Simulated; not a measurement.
Correlation energies from several functionals, in hartree. Species: Sb4+ [Kr] 4d10 5s1; Rn [Rn]. Calculated with a radial shooting solver on a logarithmic mesh with Libxc functionals: non-relativistic Kohn-Sham, r2SCAN, spin-polarised, spherical densities, point nucleus; meta-GGA in the generalised Kohn-Sham scheme. Every spin shell is full or empty, so the densities are truly spherical. Functionals are evaluated on that one density, not self-consistently.

| functional | Sb4+ | Rn |
|---|---|---|
| PW92 | -4.6719 | -8.9915 |
| VWN5 | -4.6927 | -9.0270 |
| PZ | -4.6699 | -9.0019 |
| Wigner | -2.5225 | -4.6461 |
| Chachiyo | -4.6129 | -8.8947 |
| PBEsol | -2.9299 | -5.9537 |
| PW91 | -2.8068 | -5.7083 |
| AM05 | -4.3583 | -8.4812 |
| revTPSS | -2.6209 | -5.3689 |
| SCAN | -2.5725 | -5.3419 |
| r2SCAN | -2.5861 | -5.3618 |
| B95 | -3.1870 | -6.6058 |
| Tao-Mo | -2.5078 | -5.2061 |

Of two timed runs behind this, the shorter took 0.21 s of wall time and the longer 0.28 s, on one thread (processor not recorded).
